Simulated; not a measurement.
BMe2(k2-BH4) (C2H10B2). Charge 0, multiplicity 1. Geometry PBE0-D4/def2-SVP; atoms count from 1.

```
atom   x (Å)   y (Å)   z (Å)
  B1   0.040   0.050   0.005
  C2   1.391  -0.111   0.812
  H3   2.250   0.131   0.165
  H4   1.549  -1.116   1.229
  H5   1.423   0.613   1.644
  C6  -0.353   1.426  -0.670
  H7   0.428   1.731  -1.387
  H8  -0.395   2.223   0.091
  H9  -1.316   1.408  -1.201
 B10  -1.066  -1.351  -0.146
 H11  -0.762  -2.396   0.371
 H12  -2.095  -1.221  -0.762
 H13  -0.084  -0.969  -0.906
 H14  -1.010  -0.417   0.756
```

Estimate the Mulliken populations from the PBE0/def2-TZVP orbitals of the program.


```
atom  charge (e)
  B1       -0.09
  C2       -0.42
  H3        0.13
  H4        0.14
  H5        0.13
  C6       -0.42
  H7        0.13
  H8        0.13
  H9        0.14
 B10       -0.23
 H11        0.02
 H12        0.02
 H13        0.16
 H14        0.16
```
Mulliken values depend strongly on the basis.

And the Mayer bond orders between heavy atoms (over 0.3)?

B1–C2 1.06 (1.58 Å); B1–C6 1.06 (1.58 Å); B1–B10 0.63 (1.79 Å).
